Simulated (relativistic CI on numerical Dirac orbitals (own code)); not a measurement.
# Hyperfine structure of Th¹⁹⁺, mass number 229

Computed by Dirac-Coulomb-Breit CI, KLI orbitals optimised for each configuration, model QED, unscaled Slater integrals (own radial code, finite nucleus).

Configuration list (outside the closed core [Kr] 4d10 4f14): 5s²5p⁶5d³, 5s²5p⁶5d²5f, 5s²5p⁵5d⁴, 5s²5p⁶5d²6s, 5s²5p⁶5d²5g, 5s5p⁶5d⁴, 5s²5p⁶5d²6p, 5s²5p⁶5d5f6s, 5s²5p⁶5d6s6p, 5s²5p⁶5d²6d, 5s²5p⁶5d5f², 5s²5p⁶5f³, 5s²5p⁶5f²6s, 5s²5p⁶5f²5g, 5s²5p⁶5f²6p, 5s²5p⁶5d6s², 5s²5p⁶5f6s², 5s²5p⁶5g6s², 5s²5p⁶6s²6p, 5s²5p⁶5d5g², 5s²5p⁶5f5g², 5s²5p⁶5g²6s, 5s²5p⁶5g³, 5s²5p⁶5g²6p, 5s²5p⁶5d5f6p, 5s²5p⁶5f6s6p, 5s²5p⁶5f5g6p, 5s²5p⁶5f6p², 5p⁶5d⁵, 5p⁵5d⁶. Double excitations out of closed p, d and f shells are left out; levels of such configurations are missing from the list, as are those of other unlisted configurations, and high levels can miss mixing partners. These lack a partner that the ground configuration has and come out too high: 5s²5p⁶5d²6d.

Nuclear spin I = 5/2, μ = 0.46 μN, Q = 3.11 b (tables of Stone and Pyykkö). The electronic factors are computed for point nuclear moments, without core polarisation or the Bohr-Weisskopf and QED corrections.

```json
{"Level": "5s²5p⁶5d³ ⁴F3/2", "E (eV)": "0.0000", "A (MHz)": "2002", "B (MHz)": "-21000"}
{"Level": "5s²5p⁶5d³ ⁴F5/2", "E (eV)": "6.9197", "A (MHz)": "1125", "B (MHz)": "-12000"}
{"Level": "5s²5p⁶5d³ ⁴P1/2", "E (eV)": "9.2836", "A (MHz)": "-869.3", "B (MHz)": ""}
{"Level": "5s²5p⁶5d³ ⁴P5/2", "E (eV)": "13.5236", "A (MHz)": "645.3", "B (MHz)": "30800"}
{"Level": "5s²5p⁶5d³ ⁴F7/2", "E (eV)": "15.9338", "A (MHz)": "940.1", "B (MHz)": "-565"}
{"Level": "5s²5p⁶5d³ ⁴F9/2", "E (eV)": "16.8904", "A (MHz)": "951.5", "B (MHz)": "6520"}
{"Level": "5s²5p⁶5d³ ²P1/2", "E (eV)": "18.1872", "A (MHz)": "-398.1", "B (MHz)": ""}
{"Level": "5s²5p⁶5d³ ²H11/2", "E (eV)": "19.1596", "A (MHz)": "1074", "B (MHz)": "46100"}
```

Levels with J = 0, under 50 % of one LS term, or S terms without an open s electron are left out. Small factors come from cancelling terms and can be off by tens of per cent or more.

At this charge energies of transitions that change n are usually good to better than 1 %, and those within a shell (Δn = 0) to a few per cent. Terms inside the open d or f shell come out 10 to 20 % too wide with unscaled integrals.

(1) Give the hyperfine levels of 5s²5p⁶5d³ ⁴F3/2 relative to its centre of gravity.

## Answers

(1) With K = F(F + 1) − I(I + 1) − J(J + 1), E = AK/2 + B[¾K(K + 1) − I(I + 1)J(J + 1)]/[2I(2I − 1)J(2J − 1)]: F = 1: -25240, F = 2: -4403, F = 3: 11070, F = 4: 2247 MHz.

LS names give the leading component of a level, which can be under half, so a name can repeat, a term be missing and a line seem to break the LS rules.

The run behind this needed 2.8 s (wall time) on one thread of Arm Neoverse V2. The host was shared, so the time is rough.
